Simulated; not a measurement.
Program: an electronic-structure code. Geometries: PBE0-D4/def2-TZVP. ΔE: electronic, gas phase. CCSD(T)/CBS is the MP2 limit (def2-TZVPP, def2-QZVPP) plus CCSD(T) − MP2 in def2-TZVPP, frozen cores. This one scheme is used for every species. DFT in def2-TZVPP. B3LYP here is the variant with VWN-RPA as its local correlation; programs differ in this. One conformer a species, not always the lowest.

Consider the ligand exchange at a B–O bond: `CCOB(Cl)Cl` + HCl → boron trichloride + ethanol.

Is it downhill or uphill in electronic energy at CCSD(T)/CBS, and by how much? (An estimate is asked.)

The program gave: Uphill: ΔE = +66.4 kJ/mol.

What do these levels give: B3LYP-D4, r2SCAN0-D4, ωB97M-V, r2SCAN, SCS-MP2/def2-QZVPP, CCSD/CBS(def2)? (An estimate is asked.)

Computed: B3LYP-D4 67.5, r2SCAN0-D4 64.3, ωB97M-V 65.7, r2SCAN 61.2, SCS-MP2/def2-QZVPP 65.2, CCSD/CBS(def2) 67.3 kJ/mol.

Largest T1 diagnostic among the species: 0.011.

From PBE to PBE0 (25 % exact exchange), in def2-TZVPP and without D4, ΔE moves by +3.6 kJ/mol. In def2-TZVPP, CCSD(T) changes the Hartree–Fock value by −3.1 kJ/mol (the triples alone add −0.9 kJ/mol) and MP2 changes it by −6.7 kJ/mol.

Wall times of runs on species here (2 to 11 atoms): PBE0-D4/def2-TZVPP single point (4 runs), 0.2 to 39 s each on 2 to 4 threads; MP2/def2-QZVPP single point (2 runs), 15 to 66 s each on 2 threads, plus one NVIDIA H100 GPU for one of the runs. The processor was Arm Neoverse V1 (where recorded). Some hosts and some GPUs were shared, and the program was a development build.
